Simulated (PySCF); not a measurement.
C₆H₁₈NSi (SMILES CC(C)[NH+]([SiH3])C(C)C), charge +1, singlet, geometry from GFN2-xTB. Base run: SVWN5/STO-3G (PySCF).

Input for PySCF:
```python
from pyscf import gto, scf, dft

mol = gto.Mole()
mol.atom = '''
    C    -2.44158447   -0.47259998   -0.84144908
    C    -1.38377505    0.42128854   -0.20783463
    C    -1.73863077    0.73716648    1.23735969
    N    -0.03310401   -0.22980527   -0.36168150
    Si    0.45371572   -1.41503465    1.02917220
    C     1.01927492    0.72867460   -0.84438929
    C     2.24028155   -0.02599562   -1.35083361
    C     1.41401906    1.74508257    0.21320984
    H    -2.51594642   -1.42669558   -0.32556153
    H    -2.22926365   -0.65454190   -1.89371515
    H    -3.41231782    0.01209833   -0.78351925
    H    -1.34826911    1.36166465   -0.76867485
    H    -0.96095528    1.30642068    1.73599187
    H    -1.94130553   -0.16588165    1.80803622
    H    -2.64395264    1.33976029    1.24706630
    H    -0.15384152   -0.86414291   -1.15599135
    H     0.78441183   -0.58117691    2.16992428
    H     1.55508762   -2.16694785    0.44665064
    H    -0.74176644   -2.23455858    1.16638405
    H     0.57543820    1.26319539   -1.69410042
    H     2.83759342   -0.41669568   -0.53146549
    H     2.86826675    0.65667093   -1.91753761
    H     1.96260827   -0.84267222   -2.01428777
    H     2.15213112    2.41998132   -0.21254861
    H     0.56953383    2.34730385    0.53387949
    H     1.86474402    1.26364066    1.07645148
'''
mol.basis = 'sto-3g'
mol.charge = 1
mol.verbose = 4
mol.build()

mf = dft.RKS(mol)
mf.xc = 'lda,vwn'
mf.kernel()
mf.analyze()
```

Variants of this job, named by their change:

| change | ΔE vs base (kcal/mol) | outcome |
|---|---|---|
| base | 0.000 | converged |
| charge = 2; multiplicity = 2 | - | not converged |
| charge = 1; multiplicity = 3 | - | not converged |
| charge = 3; multiplicity = 1 | - | not converged |
| reference = unrestricted | 0.000 | converged |
| charge = 1; multiplicity = 5; reference = restricted open-shell | - | not converged |
| charge = 2; multiplicity = 2; reference = restricted open-shell | 324.7 | converged |
| charge = 1; multiplicity = 3; reference = restricted open-shell | - | not converged |
| charge = 2; multiplicity = 4 | - | not converged |
| charge = 0; multiplicity = 2 | 52.92 | converged |
| charge = 1; multiplicity = 5 | - | not converged |

Open shells are given as the SCF converged; they aren't shown to be the lowest states, and a large step between rows can be another state.

All states are at the same geometry, so the differences are vertical. Another spin state of an ion may lie lower. Anions depend strongly on diffuse functions, and one that lies above the neutral species isn't bound at this level. A row whose <S^2> is well above S(S+1) is a mixture of spin states.
